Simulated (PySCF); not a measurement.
**A survey of ¹⁵N NMR shifts**

One averaged value for each set of equivalent atoms, no solvent, one conformer, non-relativistic. PBE0/pcSseg-1 with gauge-including orbitals; coordinates at the GFN2-xTB level; PySCF 2.14.0 with density-fitted response routines.

Shieldings were converted by a linear fit to measured shifts: ¹⁵N: δ = -148.07 − 0.921σ (rms 6.3 ppm, 71 shifts vs CH3NO2, solution or neat liquid). A few per cent of atoms miss by over 2 rms, more outside the fitted compound classes.

Question: Give the ¹⁵N shifts of `FC[SiH2]N[Si@@H](F)C[SiH3]`, `C#C[SiH2]N([SiH3])[SiH2]N=C`, `CC[C@H]1C[Si@@H](N(C)C)C1`, `CN[Si@H]1N=CCN1C`, `C=C(C)[C@@](C)(NC)[SiH2]C`, `CC(C)(C)[C@@H]1CC[SiH2]N1`, `C#CCN[Si@H](N)NC`, `CCC[SiH2]N1CCCC1`.

Answer: 
```tsv
compound	environment	δ (ppm)
FC[SiH2]N[Si@@H](F)C[SiH3]	nitrogen bonded to 2 Si, H	-374.2
[CH:1]#[C:2][SiH2:3][N:4]([SiH3:5])[SiH2:6][N:7]=[CH2:8]	N7: imine nitrogen	-11.9
[CH:1]#[C:2][SiH2:3][N:4]([SiH3:5])[SiH2:6][N:7]=[CH2:8]	N4: nitrogen bonded to 3 Si	-392.1
CC[C@H]1C[Si@@H](N(C)C)C1	nitrogen bonded to 2 C, Si	-370.5
[CH3:1][NH:2][Si@H:3]1[N:4]=[CH:5][CH2:6][N:7]1[CH3:8]	N4: imine nitrogen	-29.4
[CH3:1][NH:2][Si@H:3]1[N:4]=[CH:5][CH2:6][N:7]1[CH3:8]	N2: nitrogen bonded to C, Si, H	-358.2
[CH3:1][NH:2][Si@H:3]1[N:4]=[CH:5][CH2:6][N:7]1[CH3:8]	N7: nitrogen bonded to 2 C, Si, in a 5-membered ring	-363.8
C=C(C)[C@@](C)(NC)[SiH2]C	amine nitrogen	-352.6
CC(C)(C)[C@@H]1CC[SiH2]N1	nitrogen bonded to C, Si, H, in a 5-membered ring	-362.3
[CH:1]#[C:2][CH2:3][NH:4][Si@H:5]([NH2:6])[NH:7][CH3:8]	N4: nitrogen bonded to C, Si, H	-353.6
[CH:1]#[C:2][CH2:3][NH:4][Si@H:5]([NH2:6])[NH:7][CH3:8]	N7: nitrogen bonded to C, Si, H	-364.4
[CH:1]#[C:2][CH2:3][NH:4][Si@H:5]([NH2:6])[NH:7][CH3:8]	N6: nitrogen bonded to Si, 2 H	-373.3
CCC[SiH2]N1CCCC1	nitrogen bonded to 2 C, Si, in a 5-membered ring	-348.3
```

Time and hardware: 8 timed runs behind this (PBE0/pcSseg-1 NMR shielding; inputs of 18 to 26 atoms) took 52 s to 1.9 min of wall time each (median 79 s), on one thread of various Arm Neoverse processors. The hosts were shared with other jobs, which can slow a run.
